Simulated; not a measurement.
Consider the redistribution: `C[SiH]([AlH2])O[SiH3]` + `[AlH2][CH](S)[GeH3]` → `C[SiH](S)O[SiH3]` + `[AlH2][CH]([AlH2])[GeH3]`.

Isolated molecules relaxed with PBE0-D4/def2-TZVP; ΔE leaves out vibrations. CCSD(T)/CBS is the MP2 limit (def2-TZVPP, def2-QZVPP) plus CCSD(T) − MP2 in def2-TZVPP, frozen cores. For Ge outer-core shells are correlated without core-valence functions, which leaves a few kJ/mol of doubt a bond. Scalar relativity is left out up to krypton. One conformer a species, not always the lowest.

| species | CCSD(T)/CBS(def2) energy (Eh) |
| --- | --- |
| `C[SiH]([AlH2])O[SiH3]` | -938.88270 |
| `[AlH2][CH](S)[GeH3]` | -2758.13886 |
| `C[SiH](S)O[SiH3]` | -1094.10772 |
| `[AlH2][CH]([AlH2])[GeH3]` | -2602.98298 |

Problem. Work out ΔE.

Solution. ΔE = (-1094.10772) + (-2602.98298) − (-938.88270) − (-2758.13886) = -0.06914 Eh = -1.88 eV.

Largest T1 diagnostic among the species: 0.011.

The D4 term adds −0.04 eV with B3LYP and −0.02 eV with PBE0; it sums over pairs of atoms, weighted by their polarisabilities, and B3LYP, whose exchange is more repulsive, gets the larger term. From PBE to PBE0 (25 % exact exchange), in def2-TZVPP and without D4, ΔE moves by −0.08 eV.

B3LYP here is the variant with VWN-RPA as its local correlation; programs differ in this.

Wall times of runs on species here (11 to 14 atoms): PBE0-D4/def2-TZVPP single point (4 runs), 2 to 6.5 s each; MP2/def2-QZVPP single point (4 runs), 14 to 42 s each; PBE0-D4/def2-TZVP vibrational analysis, 94 s; CCSD(T)/def2-TZVPP single point (4 runs), 69 s to 13 min each. They ran on 4 threads of various AMD EPYC and Arm Neoverse processors. The hosts were shared with other jobs. The program was a development build.
